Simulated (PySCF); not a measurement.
Si(Br)2(Me)(NH2) (CH₅Br₂NSi), SMILES Br[Si](N)(C)Br. Atoms are numbered in the order given.

```xyz
10

C      1.4270    -1.7999     0.0000
Si    -0.0664    -0.6999     0.0000
N     -1.5773    -1.5104     0.0000
Br     0.0361     0.5747     1.8347
Br     0.0361     0.5747    -1.8347
H      1.4141    -2.4413    -0.8945
H      1.4141    -2.4413     0.8945
H      2.3519    -1.2056     0.0000
H     -2.1475    -1.4838    -0.8381
H     -2.1475    -1.4838     0.8381
```
Charge 0, spin multiplicity 1.

Geometry optimised at PBE0-D3(BJ)/def2-SVP. A frequency run showed that this geometry is not a minimum. This is a generated structure with no PubChem entry under its InChIKey; it may be hypothetical. One conformer was computed; it need not be the lowest.

Level of theory: PBE/def2-TZVP in PySCF.

ESP charges are fitted to the potential on shells at 1.4 to 2.0 van der Waals radii. Atomic charges (e):

```tsv
atom	Löwdin	meta-Löwdin	ESP fit	IAO
C1	-0.44	-0.62	-0.51	-0.75
Si2	-0.45	___	0.29	1.05
N3	-0.23	___	-0.76	-0.85
Br4	0.19	-0.27	-0.12	-0.27
Br5	0.19	-0.27	-0.12	-0.27
H6	0.14	___	0.18	0.17
H7	0.14	___	0.18	0.17
H8	0.14	___	0.15	0.18
H9	0.16	0.25	0.34	0.28
H10	0.16	0.25	0.34	0.28
```

### Question
Complete the blanks. (Estimate from the structure and the level; the computed values follow.)

### Answer

- Si2, meta-Löwdin: 0.94
- N3, meta-Löwdin: -0.72
- H6, meta-Löwdin: 0.14
- H7, meta-Löwdin: 0.14
- H8, meta-Löwdin: 0.15

Computed Mayer and Wiberg (Löwdin basis) orders of the bonds:
```csv
bond,Mayer,Wiberg
C1–Si2,1.01,1.23
Si2–N3,1.28,1.55
Si2–Br4,1.13,1.70
Si2–Br5,1.13,1.70
C1–H6,0.93,0.89
C1–H7,0.93,0.89
C1–H8,0.94,0.89
N3–H9,0.91,0.94
N3–H10,0.91,0.94
```
